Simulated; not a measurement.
Results of a calculation; reference values are marked as such.
All-electron atom: Ag4+ in [Ar] 3d10 4s2 4p5.5 4d7.5 (fractional occupations, a model configuration).

Level of theory: scalar-relativistic Kohn-Sham, SOGGA, spin-polarised, spherical densities, finite nucleus; open shells are filled with parallel spins first (spin-orbit coupling, left out, can overturn this in heavy ions); Fermi nuclear charge, rms radius 4.5454 fm (a radial shooting solver on a logarithmic mesh with Libxc functionals).

Energy parts (eV):
total: -144432.920
kinetic: 150046.933
electron-nucleus: -346733.412
Hartree: 56180.098
exchange-correlation: -3926.540

Orbitals (lengths in bohr, moments of r in powers of bohr):
| orbital | occ. | eigenvalue (eV) | <r^4> |
|---|---|---|---|
| 1s up | 1 | -25374.79 | 4.457e-06 |
| 1s down | 1 | -25374.66 | 4.457e-06 |
| 2s up | 1 | -3787.305 | 0.0007926 |
| 2s down | 1 | -3786.665 | 0.0007924 |
| 2p up | 3 | -3404.025 | 0.0005680 |
| 2p down | 3 | -3403.474 | 0.0005679 |
| 3s up | 1 | -742.3572 | 0.03707 |
| 3s down | 1 | -741.9084 | 0.03700 |
| 3p up | 3 | -616.4819 | 0.03965 |
| 3p down | 3 | -615.9778 | 0.03954 |
| 3d up | 5 | -417.8511 | 0.03799 |
| 3d down | 5 | -417.1772 | 0.03782 |
| 4s up | 1 | -152.9887 | 1.241 |
| 4s down | 1 | -150.2354 | 1.243 |
| 4p up | 3 | -115.8080 | 1.797 |
| 4p down | 2.5 | -113.0345 | 1.812 |
| 4d up | 5 | -61.4714 | 4.638 |
| 4d down | 2.5 | -58.8565 | 4.888 |

The highest occupied level is 4d down at -58.857 eV. The spin density at the nucleus is -2.306 e/bohr^3 (1s -0.471, 2s -1.010, 3s 0.291, 4s -1.116). The electron density at the nucleus is 1.491e+05 e/bohr^3 (large components only).

Run time: the run behind this took 0.2 s of wall time on one thread (processor not recorded).
